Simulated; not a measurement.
Geometry optimisation, DFT PBE, scalar-relativistic, plane waves, PAW.

input.yaml

```yaml
crystal:
  lattice:
    - [8.591347, 0.0, 0.0]
    - [0.0, 8.591347, 0.0]
    - [0.0, 0.0, 15.05]
  atoms:
    - { symbol: Al, position: [0.0, 0.0, 0.0664452] }
    - { symbol: Al, position: [0.3333333, 0.0, 0.0664452] }
    - { symbol: Al, position: [0.6666667, 0.0, 0.0664452] }
    - { symbol: Al, position: [0.0, 0.3333333, 0.0664452] }
    - { symbol: Al, position: [0.3333333, 0.3333333, 0.0664452] }
    - { symbol: Al, position: [0.6666667, 0.3333333, 0.0664452] }
    - { symbol: Al, position: [0.0, 0.6666667, 0.0664452] }
    - { symbol: Al, position: [0.3333333, 0.6666667, 0.0664452] }
    - { symbol: Al, position: [0.6666667, 0.6666667, 0.0664452] }
    - { symbol: Al, position: [0.1666667, 0.1666667, 0.2009967] }
    - { symbol: Al, position: [0.5, 0.1666667, 0.2009967] }
    - { symbol: Al, position: [0.8333333, 0.1666667, 0.2009967] }
    - { symbol: Al, position: [0.1666667, 0.5, 0.2009967] }
    - { symbol: Al, position: [0.5, 0.5, 0.2009967] }
    - { symbol: Al, position: [0.8333333, 0.5, 0.2009967] }
    - { symbol: Al, position: [0.1666667, 0.8333333, 0.2009967] }
    - { symbol: Al, position: [0.5, 0.8333333, 0.2009967] }
    - { symbol: Al, position: [0.8333333, 0.8333333, 0.2009967] }
    - { symbol: Al, position: [0.0, 0.0, 0.3355482] }
    - { symbol: Al, position: [0.3333333, 0.0, 0.3355482] }
    - { symbol: Al, position: [0.6666667, 0.0, 0.3355482] }
    - { symbol: Al, position: [0.0, 0.3333333, 0.3355482] }
    - { symbol: Al, position: [0.3333333, 0.3333333, 0.3355482] }
    - { symbol: Al, position: [0.6666667, 0.3333333, 0.3355482] }
    - { symbol: Al, position: [0.0, 0.6666667, 0.3355482] }
    - { symbol: Al, position: [0.3333333, 0.6666667, 0.3355482] }
    - { symbol: Al, position: [0.6666667, 0.6666667, 0.3355482] }
    - { symbol: S, position: [0.5623214, 0.8821794, 0.4604651] }
    - { symbol: H, position: [0.6665306, 0.8928747, 0.5269103] }
basis:
  ecutwfc: 420.0
kpoints:
  mp_grid: { grid: [2, 2, 1] }
hamiltonian:
  xc: pbe
scf:
  occupations: { method: fermi_dirac, width: 0.05 }
  lower_state_search: "off"
relax:
  f_tol: 0.08
  max_steps: 25
  adjacent_minimum: "off"
  constraints: [{ sites: [0, 1, 2, 3, 4, 5, 6, 7, 8] }]
```

Launched with:

```bash
$ dft run input.yaml --threads 2 --pin off --max-ram 5120MiB --backend cpu --events-out ev --progress --plain --runs-dir out
```

Q: Where does it end, and by what steps?

A: The forces met the threshold. The threshold is loose, so the end isn't yet a minimum. Limits of this set-up: coarse k mesh, thin slab, slab without dipole correction. After 8 steps the energy has fallen by 0.464 eV; H29 moved furthest, 1.39 Å.

```
step  energy less start (eV)  largest force component (eV/Å)  accepted
   0                  0.0000                           0.610       yes
   1                 -0.2061                           0.208       yes
   2                 -0.3044                           0.354       yes
   3                 -0.3744                           0.241       yes
   4                 -0.4107                           0.280       yes
   5                 -0.4363                           0.161       yes
   6                 -0.4526                           0.132       yes
   7                 -0.4573                           0.101       yes
   8                 -0.4637                           0.046       yes
```

```xyz
29
Lattice="8.5913 0.0000 0.0000 0.0000 8.5913 0.0000 0.0000 0.0000 15.0500" Properties=species:S:1:pos:R:3
Al 0.000 0.000 1.000
Al 2.864 0.000 1.000
Al 5.728 0.000 1.000
Al 0.000 2.864 1.000
Al 2.864 2.864 1.000
Al 5.728 2.864 1.000
Al 0.000 5.728 1.000
Al 2.864 5.728 1.000
Al 5.728 5.728 1.000
Al 1.428 1.440 3.033
Al 4.306 1.460 3.072
Al 7.164 1.467 3.027
Al 1.426 4.290 3.032
Al 4.306 4.271 3.076
Al 7.164 4.261 3.025
Al 1.417 7.160 3.021
Al 4.326 7.160 3.163
Al 7.129 7.159 3.139
Al 0.031 0.028 5.082
Al 2.765 0.018 5.086
Al 5.756 0.127 5.203
Al 0.027 2.863 5.083
Al 2.821 2.864 5.105
Al 5.777 2.867 5.213
Al 0.025 5.698 5.085
Al 2.761 5.710 5.087
Al 5.757 5.600 5.203
S 5.517 7.160 7.036
H 6.860 7.158 7.314
```

Time of the run: 78 s on 2 threads of Arm Neoverse V1, with other jobs on the host, peak memory 1.5 GiB.
